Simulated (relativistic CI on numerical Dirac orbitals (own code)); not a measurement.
## U⁵⁺: 6p photoemission

Computed with this model: Dirac-Coulomb-Breit CI, KLI orbitals optimised for each configuration, model QED (radiative potential, 1s self-energy scaled to tabulated hydrogen-like ionisation energies), valence Slater integrals scaled by 0.7, multiplet model of photoemission in the sudden approximation; configurations [Rn] 5f → [Xe] 4f14 5d10 5f 6s2 6p5; 300 K; Lorentzian 0.8 eV and Gaussian 0.5 eV FWHM. Energies are those of the free ion, without screening or charge transfer. The energies are binding energies and can lie tens of eV above those of solids. S is read from ⟨S²⟩ = S(S + 1).

free ion: ground-state S = 0.50, centroid 77.83 eV. Peaks (eV, height): 73.9 (100), 85.1 (48), 86.0 (38).

Strongest unbroadened transitions for free ion:

```tsv
Energy (eV)	Relative strength
73.05	33.4
73.72	43.0
73.87	100.0
74.44	71.6
74.96	6.3
75.56	0.0
75.78	13.0
85.03	77.8
85.98	0.1
86.09	55.3
86.23	0.1
```
